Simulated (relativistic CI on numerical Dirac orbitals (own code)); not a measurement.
Line list: Forbidden lines, Es67+

These numbers are calculated, not measured: Dirac-Coulomb-Breit CI, KLI orbitals optimised for each configuration, a model potential for QED, unscaled Slater integrals (own radial code, finite nucleus).

Configurations in the expansion (outside the closed core [Ar] 3d10): 4s2 4p2, 4s2 4p 4d, 4s 4p3, 4s2 4d2, 4p4, 4s2 4p 4f, 4s 4p2 4d, 4s2 4f2, 4s 4p2 4f, 4p2 4d2, 4s2 4d 4f, 4s 4p 4d2, 4p3 4d, 4p2 4f2, 4s 4p 4d 4f, 4p3 4f. Levels of other configurations are missing.

```tsv
λ vac (nm)	Lower	Upper	Type	A (s⁻¹)	gf	Branching (%)
2.5499	4s2 4p2 3P_1 [2]	4s2 4p2 1S_0 [13]	M1	9.44e+08	9.20e-05	35.8
2.5836	4s2 4p2 1D_2 [3]	4s2 4p2 1S_0 [13]	E2	2.21e+08	2.21e-05	8.4
2.6261	4s2 4p2 3P_1 [2]	4s2 4p2 3P_2 [12]	E2	6.00e+07	3.10e-05	2.1
2.6261	4s2 4p2 3P_1 [2]	4s2 4p2 3P_2 [12]	M1	4.41e+08	2.28e-04	15.7
2.6547	4s2 4p2 3P_0 [1]	4s2 4p2 1D_2 [3]	E2	7.66e+07	4.05e-05	100.0
2.6618	4s2 4p2 1D_2 [3]	4s2 4p2 3P_2 [12]	E2	1.36e+08	7.22e-05	4.9
2.6618	4s2 4p2 1D_2 [3]	4s2 4p2 3P_2 [12]	M1	4.36e+08	2.32e-04	15.6
2.6913	4s2 4p2 3P_0 [1]	4s2 4p2 3P_1 [2]	M1	5.66e+08	1.84e-04	100.0
2.7306	4s2 4p 4d 3P°_2 [8]	4s2 4p 4d 3F°_4 [32]	E2	5.37e+07	5.41e-05	6.9
2.7410	4s2 4p 4d 3F°_3 [9]	4s2 4p 4d 3F°_4 [32]	E2	3.03e+07	3.07e-05	3.9
2.7410	4s2 4p 4d 3F°_3 [9]	4s2 4p 4d 3F°_4 [32]	M1	4.35e+08	4.41e-04	55.5
```

Terms are leading LS components. Brackets give the number of a level in order of energy, since labels repeat. The list gives strong lines, with weight on those to low levels, among the lowest 200 of 878 levels, so that lines to higher ones, which can be the strongest, are missing. Levels whose partners in the same complex of configurations lie outside the list can be far off, and so can their lines. Rates are taken at the computed energies, electric ones in the length gauge.

At this charge energies of transitions that change n are usually good to better than 1 %, and those within a shell (Δn = 0) to a few per cent.

LS names give the leading component of a level, which can be under half, so a name can repeat, a term be missing and a line seem to break the LS rules.

The run behind this took 1.1 s (wall time) on one thread (processor not recorded).
